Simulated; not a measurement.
Reaction (homolysis of the C–Ge bond): `[CH3][Ge]([F])([F])[C]#N` → `[CH3]`• + `N#[C][Ge]([F])[F]`•

Calculated with an electronic-structure code (gas phase, PBE0-D4/def2-TZVP geometries, no zero-point term in ΔE). CBS: MP2 limit from def2 TZ/QZ plus the TZ coupled-cluster correction, frozen cores. This one scheme is used for every species. DFT in def2-TZVPP. Open shells (•) are unrestricted, without spin–orbit coupling. For Ge outer-core shells are correlated without core-valence functions, which leaves a few kJ/mol of doubt a bond. Scalar relativity is left out up to krypton.

Problem. What is ΔE at CCSD(T)/CBS? (Best estimate.)

Solution. Computed: +4.13 eV.

Problem. What do these levels give: BLYP-D4, ωB97X-V, r2SCAN, LC-ωPBE, SCS-MP2/def2-TZVPP, CCSD/def2-TZVPP? (Best estimate.)

Solution. The program gave: BLYP-D4 3.60, ωB97X-V 4.06, r2SCAN 3.67, LC-ωPBE 3.88, SCS-MP2/def2-TZVPP 4.10, CCSD/def2-TZVPP 3.95 eV.

Largest T1 diagnostic among the species: 0.015.

In def2-TZVPP, CCSD(T) changes the Hartree–Fock value by +1.09 eV (the triples alone add +0.07 eV) and MP2 changes it by +1.21 eV; breaking electron pairs costs correlation energy, which Hartree–Fock lacks. At CCSD(T), def2-SVP lies −0.22 eV from the extrapolated value and def2-TZVPP −0.11 eV: correlation converges slowly with the basis, and small sets miss more of it in the bonded molecule than in its fragments. From r2SCAN to r2SCAN0 (25 % exact exchange), in def2-TZVPP and without D4, ΔE moves by +0.05 eV.

Wall-clock times of runs on species here (4 to 9 atoms): BLYP-D4/def2-TZVPP single point (3 runs), 0.4 to 2.8 s each; PBE0-D4/def2-TZVPP single point (3 runs), 0.35 to 5.5 s each; CCSD(T)/def2-SVP single point (3 runs), 0.4 to 26 s each; PBE0-D4/def2-TZVP vibrational analysis (3 runs), 3.1 s to 3.1 min each. They ran on 2 to 4 threads of Arm Neoverse V1 (where recorded). Some hosts were shared, and the program was a development build.
